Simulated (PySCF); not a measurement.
## Removal energies of Rf⁷⁶⁺ from EOM-IP-GCCSD

Reference: closed-shell Rf⁷⁶⁺, [Ar] 3d10; one electron is removed. Calculated with PySCF 2.14, two-component X2C-1e with screened spin-orbit coupling, an uncontracted even-tempered set (17 s from 10 bohr⁻², ratio 2.6; 15 p from 14 bohr⁻², ratio 2.6; 10 d from 14 bohr⁻², ratio 2.6; 5 f from 14 bohr⁻², ratio 2.8); frozen [Ar]; the 94 highest virtual spinors dropped; of the others 70 kept and the rest restored at second order. No Breit or QED terms. Binding energies in eV.

```
level  Koopmans  second order  EOM-CCSD
3d3/2   10525.8       10525.0   10525.1
3d5/2   10181.5       10181.1   10181.2
```

For comparison, the ionisation energy of Rf⁷⁶⁺ is 10170 ± 110 eV (theoretical estimate listed by NIST; NIST Atomic Spectra Database, ionization energies).

Timing: the PySCF run behind this took 2.8 s of wall time on one thread of Arm Neoverse V2. The host was shared with other jobs. Work shared with other runs, such as the integrals, isn't counted.
